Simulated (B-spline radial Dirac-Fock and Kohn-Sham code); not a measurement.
Magnetic form factor of the 3d shell of Th⁶⁴⁺

System: thorium as Th⁶⁴⁺ in the configuration [Ar] 3d8.

Input of the calculation (task.json; shells as n, l, electrons):

```json
{"items": [{
  "Z": 90,
  "q": 64,
  "cfg": [[1, 0, 2], [2, 0, 2], [2, 1, 6], [3, 0, 2], [3, 1, 6], [3, 2, 8]],
  "A": 232,
  "rrms": 5.7848,
  "do": ["scatter"],
  "s": [0.0, 0.05, 0.1, 0.15, 0.2, 0.25, 0.3, 0.35, 0.4, 0.45, 0.5, 0.6, 0.7, 0.8, 0.9, 1.0, 1.1, 1.2, 1.4, 1.6, 1.8, 2.0, 2.5, 3.0, 3.5, 4.0, 5.0, 6.0],
  "pz": [0, 0.1, 0.2, 0.3, 0.4, 0.5, 0.6, 0.8, 1.0, 1.2, 1.4, 1.6, 1.8, 2.0, 2.5, 3.0, 4.0, 5.0, 7.0, 10.0, 15.0, 20.0, 30.0, 40.0, 60.0, 100.0],
  "hv_scatter": [2000, 5000, 8047.8, 10000, 20000, 200000, 500000, 1000000]
}]}
```

Command: `python xray_run.py task.json out`

These are calculated numbers from a B-spline atomic structure program; the model is configuration-average Dirac-Fock orbitals. ⟨j_K⟩ is the integral of the 3d radial density with the spherical Bessel function j_K(4πsr), s = sin θ/λ.

| s (Å⁻¹) | ⟨j0⟩ | ⟨j2⟩ | ⟨j4⟩ |
| --- | --- | --- | --- |
| 0 | 1.0000 | 0.0000 | 0.0000 |
| 0.05 | 0.9996 | 0.0002 | 0.0000 |
| 0.1 | 0.9984 | 0.0006 | 0.0000 |
| 0.15 | 0.9965 | 0.0014 | 0.0000 |
| 0.2 | 0.9937 | 0.0025 | 0.0000 |
| 0.25 | 0.9902 | 0.0039 | 0.0000 |
| 0.3 | 0.9859 | 0.0056 | 0.0000 |
| 0.35 | 0.9809 | 0.0076 | 0.0000 |
| 0.4 | 0.9752 | 0.0099 | 0.0000 |
| 0.45 | 0.9687 | 0.0125 | 0.0001 |
| 0.5 | 0.9614 | 0.0153 | 0.0001 |
| 0.6 | 0.9450 | 0.0217 | 0.0002 |
| 0.7 | 0.9258 | 0.0292 | 0.0004 |
| 0.8 | 0.9043 | 0.0375 | 0.0006 |
| 0.9 | 0.8804 | 0.0465 | 0.0010 |
| 1 | 0.8545 | 0.0562 | 0.0014 |
| 1.1 | 0.8268 | 0.0665 | 0.0020 |
| 1.2 | 0.7974 | 0.0771 | 0.0028 |
| 1.4 | 0.7348 | 0.0991 | 0.0049 |
| 1.6 | 0.6686 | 0.1213 | 0.0079 |

Radial moments of the shell: ⟨r²⟩ = 0.02134, ⟨r⁴⟩ = 0.0007677, ⟨r⁶⟩ = 4.180e-05 in powers of bohr.
